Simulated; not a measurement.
Someone proposes this structure and relaxes it. RuH4, multiplicity 1.

```xyz
5

Ru    -0.0053     0.0070    -0.0288
H      1.7931     0.0346    -0.0202
H     -0.0227     1.7256     0.0079
H     -1.7459    -0.0036    -0.0040
H     -0.0193    -1.7636     0.0451
```
Charge 0, spin multiplicity 1.

Task: What does the optimisation end at, by r2SCAN/def2-TZVP with def2 ECPs, unrestricted?

Result: After 10 energy evaluations the energy has fallen by 106.1 kcal/mol and the intended bonds are there, in a shape that is four-coordinate with largest angles of 105° and 105°. The end point (C4v): minimum.

Final geometry:
Bonds (Å): Ru1–H2 1.532, Ru1–H3 1.532, Ru1–H4 1.532, Ru1–H5 1.532; angles (°): H2–Ru1–H3 68.3, H2–Ru1–H4 105.0, H2–Ru1–H5 68.2, H3–Ru1–H4 68.2, H3–Ru1–H5 105.0, H4–Ru1–H5 68.2.

No other multiplicity that converged ends lower. At the end point <S²> = 0.00. Spin–orbit coupling is left out, which matters for heavy atoms. Bonds are judged by distance (1.2 times the sum of covalent radii, 1.32 for bridging hydrogen, 1.5 where pieces are held stiffly; atoms across a flat four-ring of two O, N, S or halogen bridges, and doubly bridged s-block atoms, are not joined).
